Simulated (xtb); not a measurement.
Someone meant to run GFN2-xTB with ALPB(water) in xtb on C$_{6}$H$_{6}$O$_{2}$S (SMILES c1scc2c1OCCO2), singlet, geometry from GFN2-xTB.

xtb was given this input:
```
$ xtb mol.xyz --gfn 2 --chrg 0 --uhf 0 --alpb css2 --json

# file mol.xyz
15

C      1.24515845    -1.21035131    -0.24687792
S      2.43614562    -0.02416596     0.11673198
C      1.23956265     1.18570350     0.36593747
C     -0.01279689     0.69317131     0.17319855
C     -0.00989653    -0.69294620    -0.17428595
O     -1.15914241    -1.39795596    -0.39682423
C     -2.29738850    -0.71485274     0.09234226
C     -2.26343624     0.76009498    -0.31088179
O     -1.16387440     1.42099971     0.28551301
H      1.52947257    -2.21123613    -0.49466335
H      1.51863873     2.18099963     0.64071869
H     -3.16362538    -1.21775080    -0.33917038
H     -2.33471696    -0.78948214     1.18813955
H     -2.19434622     0.83440931    -1.40515717
H     -3.15683587     1.28044820     0.03631494
```

What the program printed (banner, timings and long lists left out):

```
   ID    Z sym.   atoms
    1    6 C      1, 3-5, 7, 8
    2   16 S      2
    3    8 O      6, 9
    4    1 H      10-15

           -------------------------------------------------
          |                Calculation Setup                |
           -------------------------------------------------

########################################################################
[ERROR] Program stopped due to fatal error
-2- Could not setup defaults
-1- solv_model_loadInternalParam: solvent: 'css2' is not parametrized
########################################################################
```

### Question
Why isn't this the intended calculation, and what should change?

### Answer
The solvent is given as `css2`, a name ALPB does not know, instead of `water`. The program stops before any SCF cycle: `-1- solv_model_loadInternalParam: solvent: 'css2' is not parametrized`. Mend: a solvent from the ALPB list, here `water` as in the mended run.
```diff
-$ xtb mol.xyz --gfn 2 --chrg 0 --uhf 0 --alpb css2 --json
+$ xtb mol.xyz --gfn 2 --chrg 0 --uhf 0 --alpb water --json
```
The mended run converges to -27.27267 Eh.
